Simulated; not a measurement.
Values are calculated unless marked as measured or tabulated.
Species: Md XXXI. Configuration: [Xe] 4f14 5d3. Level of theory: scalar-relativistic Kohn-Sham, r2SCAN, spin-polarised, spherical densities, finite nucleus; open shells are filled with parallel spins first (spin-orbit coupling, left out, can overturn this in heavy ions); meta-GGA in the generalised Kohn-Sham scheme; Fermi nuclear charge, rms radius 5.89 fm (estimated from 0.836 A^(1/3) + 0.57 fm) (a radial shooting solver on a logarithmic mesh with Libxc functionals).

Radial electron density D(r) = 4 pi r^2 rho(r):

```
   r/bohr * D(r) (the largest magnitude, 204, reaches the edge; | marks zero)
 0.002114 |                     *
 0.002753 |                          *
 0.003585 |                                *
 0.004668 |                                     *
 0.006029 |                                       *
 0.007851 |                                        *
  0.01022 |                                     *
  0.01331 |                                   *
  0.01733 |                                   *
  0.02257 |                                          *
  0.02939 |                                                   *
  0.03827 |                                                      *
  0.04983 |                                                *
  0.06437 |                                          *
  0.08382 |                                                *
   0.1091 |                                                     *
   0.1421 |                                         *
   0.1851 |                                 *
    0.241 |                                      *
   0.3138 |                                *
   0.4086 |                *
    0.532 |          *
   0.6872 |     *
   0.8948 | *
    1.165 *
    1.517 *
```

D(r) has 4 maxima, at r = 0.00702, 0.0368, 0.105, 0.253 bohr, and minima at 0.0148, 0.0649, 0.182 bohr, inside which lie 1.81, 10.65, 30.16 electrons.

The calculation behind this needed 0.32 s of wall time on one thread (processor not recorded).
